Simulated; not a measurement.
Several starts with the same atoms were relaxed. C2H8GaN, drawn as CN[CH2][GaH2]. Multiplicity 1 throughout.

Start A:

```xyz
12

C     -1.1072     1.0827    -0.3086
N     -1.0353    -0.3652    -0.3794
C     -0.0525    -0.9212     0.5067
Ga     1.7573    -0.3183     0.1816
H     -2.1571     1.3212     0.0073
H     -0.8273     1.5740    -1.2585
H     -0.4255     1.5040     0.4566
H     -0.7602    -0.6343    -1.3618
H     -0.3762    -0.6304     1.5377
H     -0.1739    -2.0355     0.4855
H      2.9211    -0.9346     1.1802
H      2.2368     0.3576    -1.0473
```
Charge 0, spin multiplicity 1.

A. torsions set: C1-N2-C3-Ga4 = -60 deg, H5-C1-N2-C3 = -120 deg, N2-C3-Ga4-H11 = 180 deg
B. torsions set: C1-N2-C3-Ga4 = 60 deg, H5-C1-N2-C3 = 60 deg, N2-C3-Ga4-H11 = -120 deg
C. force-field geometry of the drawing
D. torsions set: C1-N2-C3-Ga4 = 0 deg, H5-C1-N2-C3 = 180 deg, N2-C3-Ga4-H11 = -60 deg
E. torsions set: C1-N2-C3-Ga4 = 60 deg, H5-C1-N2-C3 = 120 deg, N2-C3-Ga4-H11 = -120 deg
F. torsions set: C1-N2-C3-Ga4 = 120 deg, H5-C1-N2-C3 = 60 deg, N2-C3-Ga4-H11 = 60 deg

Question: From which guess does B3LYP (VWN5)/def2-TZVP, restricted reach the lowest energy?

Answer: F (final structure: formed N–Ga (bonds: 1 C–Ga, 5 C–H, 2 C–N, 2 Ga–H, 1 Ga–N, 1 H–N); C1).

```json
[
 {"": "A", "first stationary point": "minimum", "final structure": "same bonds", "point group; torsions C1-N2-C3-Ga4, H5-C1-N2-C3, N2-C3-Ga4-H11 (°)": "C1; -68, -67, 170", "ΔE (kcal/mol)": "3.9"},
 {"": "B", "first stationary point": "minimum", "final structure": "same bonds", "point group; torsions C1-N2-C3-Ga4, H5-C1-N2-C3, N2-C3-Ga4-H11 (°)": "C1; 72, 55, -178", "ΔE (kcal/mol)": "3.4"},
 {"": "C", "first stationary point": "minimum", "final structure": "same bonds", "point group; torsions C1-N2-C3-Ga4, H5-C1-N2-C3, N2-C3-Ga4-H11 (°)": "C1; 72, 176, -178", "ΔE (kcal/mol)": "3.4"},
 {"": "D", "first stationary point": "minimum", "final structure": "same bonds", "point group; torsions C1-N2-C3-Ga4, H5-C1-N2-C3, N2-C3-Ga4-H11 (°)": "C1; -68, 175, -17", "ΔE (kcal/mol)": "3.9"},
 {"": "E", "first stationary point": "minimum", "final structure": "same bonds", "point group; torsions C1-N2-C3-Ga4, H5-C1-N2-C3, N2-C3-Ga4-H11 (°)": "C1; 72, 176, -178", "ΔE (kcal/mol)": "3.4"},
 {"": "F", "first stationary point": "minimum", "final structure": "formed N–Ga (bonds: 1 C–Ga, 5 C–H, 2 C–N, 2 Ga–H, 1 Ga–N, 1 H–N)", "point group; torsions C1-N2-C3-Ga4, H5-C1-N2-C3, N2-C3-Ga4-H11 (°)": "C1", "ΔE (kcal/mol)": "0.0"}
]
```

ΔE is the electronic energy of the final structure above the lowest one found. Bonds are judged by distance (1.2 times the sum of covalent radii, 1.32 for bridging hydrogen, 1.5 where pieces are held stiffly; atoms across a flat four-ring of two O, N, S or halogen bridges, and doubly bridged s-block atoms, are not joined). A few starts can't show that the lowest structure is among them.
